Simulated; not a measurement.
Program: an electronic-structure code. Geometries: PBE0-D4/def2-TZVP. ΔE: electronic, gas phase. CBS: MP2 limit from def2 TZ/QZ plus the TZ coupled-cluster correction, frozen cores. DFT in def2-TZVPP. B3LYP here is the variant with VWN-RPA as its local correlation; programs differ in this. For Ge, Se outer-core shells are correlated without core-valence functions, which leaves a few kJ/mol of doubt a bond. Scalar relativity is left out up to krypton. Each species was taken in one conformer, which may not be the lowest.

Reaction (formal exchange of groups at the Se–Ge bond): `[CH3][Ge]([CH3])([Cl])[SeH]` + `C=CCN` → `C=CC(N)[SeH]` + `[CH3][GeH]([CH3])[Cl]`

`[CH3][Ge]([CH3])([Cl])[SeH]`:

```xyz
12

C    -0.855    0.432   -1.367
Ge   -0.191   -0.201    0.344
C     1.408    0.680    1.003
Cl   -1.773    0.202    1.780
Se    0.252   -2.512    0.294
H    -0.106    0.256   -2.140
H    -1.771   -0.098   -1.626
H    -1.070    1.500   -1.300
H     1.675    0.280    1.981
H     1.217    1.749    1.098
H     2.234    0.519    0.309
H    -1.021   -2.808   -0.376
```

`C=CCN`:

```xyz
11

C    -1.171    0.988   -1.056
C    -0.707    0.380    0.024
C     0.715   -0.018    0.239
N     0.817   -1.445    0.529
H    -2.213    1.271   -1.147
H    -0.522    1.226   -1.893
H    -1.392    0.152    0.841
H     1.134    0.617    1.038
H     1.289    0.193   -0.667
H     1.777   -1.692    0.738
H     0.274   -1.673    1.354
```

`C=CC(N)[SeH]`:

Cartesian coordinates in Å:
```
C 1.582 1.078 -0.553
C 0.344 0.605 -0.555
C -0.123 -0.510 0.311
N -1.294 -0.112 1.054
Se -0.567 -2.102 -0.771
H 2.348 0.655 0.091
H 1.878 1.893 -1.201
H -0.418 1.040 -1.197
H 0.716 -0.875 0.920
H -1.078 0.675 1.656
H -1.642 -0.875 1.621
H -1.747 -1.472 -1.377
```

`[CH3][GeH]([CH3])[Cl]`:

```xyz
11

C    -0.985    0.557    1.224
Ge   -0.008   -0.687    0.097
C     1.148    0.192   -1.194
Cl   -1.490   -1.793   -1.043
H    -1.563    1.242    0.603
H    -0.289    1.135    1.836
H    -1.666    0.015    1.880
H     0.747   -1.745    0.923
H     0.563    0.880   -1.805
H     1.929    0.753   -0.676
H     1.615   -0.548   -1.844
```

```csv
level,ΔE (kJ/mol),difference from CCSD(T)/CBS
PBE-D4,94.7,-2.3
r2SCAN-D4,97.7,0.7
PBE0-D4,99.3,2.3
B3LYP-D4,98.4,1.4
ωB97X-V,96.8,-0.2
ωB97M-V,97.6,0.6
B2PLYP,97.8,0.8
PBE,94.6,-2.4
r2SCAN,97.6,0.6
PBE0,98.9,1.9
B3LYP,98.3,1.3
HF/def2-TZVPP,107.1,10.1
MP2/def2-TZVPP,96.1,-0.9
SCS-MP2/def2-TZVPP,95.6,-1.4
CCSD/def2-TZVPP,97.2,0.2
CCSD(T)/def2-TZVPP,95.3,-1.7
HF/def2-QZVPP,106.6,9.6
MP2/def2-QZVPP,96.9,-0.1
SCS-MP2/def2-QZVPP,96.1,-0.9
HF/CBS(def2),106.6,9.6
MP2/CBS(def2),97.8,0.8
CCSD/CBS(def2),99.0,2.0
CCSD(T)/CBS,97.0,0
```

Largest T1 diagnostic among the species: 0.010.

From PBE to PBE0 (25 % exact exchange), in def2-TZVPP and without D4, ΔE moves by +4.3 kJ/mol. In def2-TZVPP, CCSD(T) changes the Hartree–Fock value by −11.8 kJ/mol (the triples alone add −2.0 kJ/mol) and MP2 changes it by −11.0 kJ/mol.

CCSD(T)/CBS has its own doubt, a few kJ/mol and more with outer-core shells, so smaller differences from it don't rank the levels.

Wall times of runs on species here (11 to 12 atoms): PBE-D4/def2-TZVPP single point (4 runs), 1.2 to 14 s each on 2 to 4 threads; r2SCAN-D4/def2-TZVPP single point (4 runs), 2 to 22 s each on 2 to 4 threads; wB97X-V/def2-TZVPP single point (4 runs), 3.4 to 41 s each on 2 to 4 threads; wB97M-V/def2-TZVPP single point (4 runs), 5 to 59 s each on 2 to 4 threads; MP2/def2-QZVPP single point (4 runs), 16 to 23 s each on 2 to 4 threads, plus one NVIDIA H100 GPU for one of the runs; PBE0-D4/def2-TZVP vibrational analysis (2 runs), 86 s to 2.3 min each on 2 to 4 threads. They ran on AMD EPYC 9B45 or Arm Neoverse V2 (where recorded). Some hosts and some GPUs were shared, so the times are rough. The program was a development build.
